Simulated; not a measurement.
`[NH2][AlH][OH]` + `C#CS` → `[OH][AlH][C]#CS` + NH₃  (formal exchange of groups at the Al–N bond)

Isolated molecules relaxed with PBE0-D4/def2-TZVP; ΔE leaves out vibrations. CCSD(T)/CBS is the MP2 limit (def2-TZVPP, def2-QZVPP) plus CCSD(T) − MP2 in def2-TZVPP, frozen cores. This one scheme is used for every species. DFT in def2-TZVPP. B3LYP here is the variant with VWN-RPA as its local correlation; programs differ in this. HSE06 is defined as in plane-wave codes. Each species was taken in one conformer, which may not be the lowest.

`[NH2][AlH][OH]`:

```xyz
7

N    -0.793    0.828    0.686
Al    0.400    0.018   -0.323
O     0.345   -1.678   -0.364
H    -1.498    0.363    1.235
H    -0.863    1.826    0.793
H     1.462    0.850   -1.146
H     0.948   -2.208   -0.881
```

`C#CS`:

```xyz
5

C     0.345    0.218    1.182
C    -0.084   -0.153    0.120
S    -0.745   -0.776   -1.292
H     0.731    0.555    2.114
H    -0.247    0.156   -2.125
```

`[OH][AlH][C]#CS`:

Cartesian coordinates in Å:
```
O -2.209 0.180 -1.449
Al -1.262 -0.909 -0.565
C 0.322 -0.302 0.284
C 1.342 0.081 0.832
S 2.760 0.470 1.630
H -1.990 1.104 -1.549
H -1.745 -2.400 -0.487
H 2.782 1.777 1.304
```

NH₃:

Cartesian coordinates in Å:
```
N 0.095 -0.264 -0.024
H -0.556 -0.032 -0.764
H -0.387 -0.116 0.854
H 0.848 0.412 -0.067
```

Question: Is it downhill or uphill in electronic energy at CCSD(T)/CBS, and by how much? (Estimate.)

Answer: The calculation gave: Uphill: ΔE = +19.0 kJ/mol.

Question: What do these levels give: PBE-D4, r2SCAN-D4, HSE06-D4, BHLYP-D4, ωB97M-V, B3LYP, HSE06, BHLYP, LC-ωPBE, HF/def2-SVP, MP2/def2-QZVPP, MP2/CBS(def2)? (Estimate.)

Answer: Computed: PBE-D4 12.9, r2SCAN-D4 15.1, HSE06-D4 14.3, BHLYP-D4 20.3, ωB97M-V 20.8, B3LYP 19.8, HSE06 15.4, BHLYP 22.2, LC-ωPBE 25.1, HF/def2-SVP 19.7, MP2/def2-QZVPP 18.6, MP2/CBS(def2) 19.0 kJ/mol.

Largest T1 diagnostic among the species: 0.014.

Leaving LDA and LC-ωPBE aside and taking each functional with its dispersion term where it has one, the values, not all of them listed here, spread over 13.5 kJ/mol, from B97M-V to CAM-B3LYP-D4. LDA lies +8.5 kJ/mol from PBE without D4. From BLYP to BHLYP (50 % exact exchange), in def2-TZVPP and without D4, ΔE moves by +4.5 kJ/mol. In def2-TZVPP, CCSD(T) changes the Hartree–Fock value by −4.1 kJ/mol (the triples alone add −2.6 kJ/mol) and MP2 changes it by −4.1 kJ/mol.

Wall times of runs on species here (4 to 8 atoms): CCSD(T)/def2-SVP single point (4 runs), 0.51 to 3.9 s each; HSE06-D4/def2-TZVPP single point, 2 s; CAM-B3LYP-D4/def2-TZVPP single point (4 runs), 0.56 to 4.6 s each; B97M-V/def2-TZVPP single point (4 runs), 1.2 to 12 s each; CCSD(T)/def2-TZVPP single point (4 runs), 1.6 s to 1.8 min each; PBE0-D4/def2-TZVP vibrational analysis (4 runs), 7.5 s to 2.7 min each. They ran on 2 threads of AMD EPYC 7R13 or Arm Neoverse V1 (where recorded). Some hosts were shared, so the times are rough. The program was a development build.
